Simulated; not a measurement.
C$_{2}$H$_{7}$OSi, charge +1, singlet, geometry from GFN2-xTB of the parent state (a state made from the parent by changing its charge); MP2/STO-3G.

Here is a job for the program.
Input:
```yaml
crystal:
  periodic: [false, false, false]
  atoms:
    - {symbol: C, position_ang: [-1.36098681, -1.08038058, -0.11998823]}
    - {symbol: Si, position_ang: [-0.04122075, 0.31730496, -0.21530201]}
    - {symbol: C, position_ang: [1.61379526, -0.65273001, -0.05926929]}
    - {symbol: O, position_ang: [-0.22950357, 1.48807850, 0.76327942]}
    - {symbol: H, position_ang: [-1.20209821, -1.87808301, -0.84468734]}
    - {symbol: H, position_ang: [-1.38046650, -1.53667925, 0.86893250]}
    - {symbol: H, position_ang: [-2.35273664, -0.66784443, -0.30067988]}
    - {symbol: H, position_ang: [-0.06055976, 0.66044303, -1.68459379]}
    - {symbol: H, position_ang: [1.72141879, -1.09075650, 0.93224576]}
    - {symbol: H, position_ang: [2.45565190, 0.02340287, -0.20253480]}
    - {symbol: H, position_ang: [1.71505877, -1.45871655, -0.78514461]}
basis:
  gaussian:
    orbitals: STO-3G
total_charge: 1
magnetization: {spin_polarized: false}
correlation: {method: mp2}
```

The log (banner, timings and long lists left out):

```
Functional definition: HF
403 factors; integrals over basis functions are off by at most 2.8e-5 eV
mean field evaluation 1: about -11905.0188 eV, gradient 4.4e1 eV
mean field evaluation 2: about -11905.1026 eV, gradient 4.4e1 eV
mean field evaluation 4: about -11915.5894 eV, gradient 2.0e1 eV
mean field evaluation 8: about -11917.0755 eV, gradient 1.3e-1 eV
mean field evaluation 16: about -11916.9929 eV, gradient 5.9e-1 eV
mean field evaluation 32: about -11916.8024 eV, gradient 5.8e-1 eV
mean field -11917.07200783 eV, -437.9443186061 hartree, gradient 2.1e-6 eV, S^2 0.000000; 5 other end points of the search recorded, 0 dependent functions left out; unrestricted orbitals would lower it
mean field evaluation 64: about -11918.9877 eV, gradient 4.6e-2 eV
unrestricted determinant -11919.07932129 eV, -438.0180860154 hartree, S^2 1.0397
8 core orbitals not correlated
reference -11917.07200783 eV, -437.9443186061 hartree; 12, 12 occupied and 11, 11 virtual orbitals, 403 factors
second order -5.61129015 eV of doubles, -0.00000000 eV of singles
Total energy: -11922.68329798 eV, -438.1505297157 hartree
```
